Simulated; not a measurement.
**Appearance energy of a fragment ion: C3H10AlN → [C3H7]+ + AlH(NH2) + e⁻**

Species: C3H10AlN `C[CH](C)[AlH][NH2]`, singlet; [C3H7]+ `C[CH+]C`, singlet; AlH(NH2), doublet. 

Shapes, held fixed at every level: PBE0-D4/def2-TZVP. Flexible molecules stand in one conformer, not always the lowest. Programs: an electronic-structure code. Electronic energies: no zero-point or thermal term.

```
               level                    kind  ΔE (eV)  less CCSD(T)/CBS estimate
 B3LYP-D4/def2-TZVPP           global hybrid   +10.48                      -0.31
  wB97M-V/def2-TZVPP  range-separated hybrid   +10.61                      -0.18
  wB97X-V/def2-TZVPP  range-separated hybrid   +10.61                      -0.18
   B2PLYP/def2-TZVPP           double hybrid   +10.40                      -0.39
        MP2/def2-SVP     perturbation theory   +10.56                      -0.23
  CCSD(T)/def2-TZVPP   coupled cluster or CI   +10.65                      -0.14
     CCSD/def2-TZVPP   coupled cluster or CI   +10.56                      -0.23
CCSD(T)/CBS estimate   coupled cluster or CI   +10.79                       0.00
```

The highest level, CCSD(T)/CBS estimate, gives ΔE = +10.79 eV; the levels span +10.40 to +10.79. The column of differences is taken from that level and isn't an error. No measured value is set beside it here. Open shells run unrestricted unless RO is named. The CBS estimate extrapolates MP2 from def2-TZVPP and def2-QZVPP and adds CCSD(T) − MP2 in the triple-zeta set, cores frozen. The onset seen in experiment also holds zero-point changes and kinetic shifts.

Cost: 21 of the runs behind this (inputs of 5 to 15 atoms) took 0.55 s to 3.3 min of wall time each (median 6.5 s), on 2 threads of AMD EPYC 7R13 (where recorded), plus one NVIDIA H100 GPU for 6 of the runs. Some hosts and some GPUs were shared with other jobs. The program was a development build.
